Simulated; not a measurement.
Program: an electronic-structure code.

Input:

```yaml
crystal:
  periodic: [false, false, false]
  atoms:
    - { symbol: C, position_ang: [-0.081935, -1.159896, 0.187175] }
    - { symbol: C, position_ang: [0.149567, 0.340773, 0.529302] }
    - { symbol: Cl, position_ang: [0.812972, 0.461349, 2.241585] }
    - { symbol: Al, position_ang: [0.485999, 0.839429, -1.327074] }
    - { symbol: B, position_ang: [-0.856341, 1.339606, -0.056128] }
    - { symbol: F, position_ang: [-1.482386, 2.351213, 0.478117] }
    - { symbol: H, position_ang: [0.825936, -1.74894, 0.341568] }
    - { symbol: H, position_ang: [-0.394593, -1.298396, -0.860653] }
    - { symbol: H, position_ang: [-0.875305, -1.599118, 0.800421] }
    - { symbol: H, position_ang: [1.499186, 0.422779, -2.331613] }
basis:
  gaussian: { orbitals: STO-3G }
hamiltonian:
  xc: { name: BHLYP }
  dispersion: d4
md:
  timestep: 2.5
  n_steps: 25
  ensemble: npt_langevin
  temperature: 300.0
  initial_velocities: maxwell_boltzmann
  seed: 688487
  pressure: 1.0
scf:
  lower_state_search: "off"
```

Run as:

```bash
$ dft run input.yaml --threads 1 --pin off --max-ram 2048MiB --backend cpu --events-out ev --progress --plain --runs-dir out
```

Q: What happens when this is run?

A: The input was rejected before any iteration.

```
Error: invalid value for `basis.gaussian`: such a run doesn't read md.pressure; remove what it names
```

The BHLYP-D4/STO-3G dynamics run behind this (10 atoms in its input) lasted 0.02 s of wall time on one thread of Arm Neoverse V2. The host was shared with other jobs. The program was a development build.
